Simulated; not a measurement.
Reactions of C3H7FGe (`C=[CH][GeH2][CH2]F`).

Computed with an electronic-structure code on PBE0-D4/def2-TZVP structures; ΔE is electronic, products minus reactants. CBS: MP2 limit from def2 TZ/QZ plus the TZ coupled-cluster correction, frozen cores. This one scheme is used for every species, atoms too. No spin–orbit coupling; open shells (•) take unrestricted orbitals. Spin–orbit coupling would lower the free atoms: a little for C, F; clearly for Ge. Elements past krypton have def2 core potentials. Bonds to Ge, I are less sure, by a few kJ/mol each and by 10 to 20 or more in all where they break to atoms, as the def2 sets lack core-valence functions. Scalar relativity is left out up to krypton. Each species was taken in one conformer, which may not be the lowest.

Order these by ΔE at CCSD(T)/CBS, lowest first. (Estimate.)
A. `C=[CH][GeH2][CH2]F` → `C/[C]([GeH3])=C\F`
B. `C=[CH][GeH2][CH2]F` + `C=C` → `C=[CH][GeH2][CH]=C` + `CF`
C. `C=[CH][GeH2][CH2]F` + `[SiH3]I` → `C=[CH][GeH2][SiH3]` + `FCI`
D. `C=[CH][GeH2][CH2]F` → `C=C[CH2][GeH2][F]`
E. `C=[CH][GeH2][CH2]F` + HCl → `F[CH2][GeH2][Cl]` + `C=C`
F. `C=[CH][GeH2][CH2]F` → `C[CH](C)[Ge][F]`
G. `C=[CH][GeH2][CH2]F` → 3 C• + F• + Ge• + 7 H•
H. `C=[CH][GeH2][CH2]F` + `N[SiH2]SS` → `F[CH2][GeH2][SH]` + `C=CS[SiH2]N`

F (-43.1 kcal/mol), D (-36.9 kcal/mol), E (-19.3 kcal/mol), H (-13.7 kcal/mol), A (-5.6 kcal/mol), B (-3.6 kcal/mol), C (+20.8 kcal/mol), G (+1046.1 kcal/mol).

Largest T1 diagnostic: 0.013, for `C[CH](C)[Ge][F]`.

Wall-clock times of runs on species here (2 to 13 atoms): PBE0-D4/def2-TZVP vibrational analysis (8 runs), 1.5 s to 3.7 min each; PBE0-D4/def2-TZVP relaxation (15 runs), 0.65 to 92 s each. They ran on 2 to 4 threads of various AMD EPYC, Arm Neoverse and Intel Xeon processors (where recorded). Some hosts were shared, so the times are rough. The program was a development build.
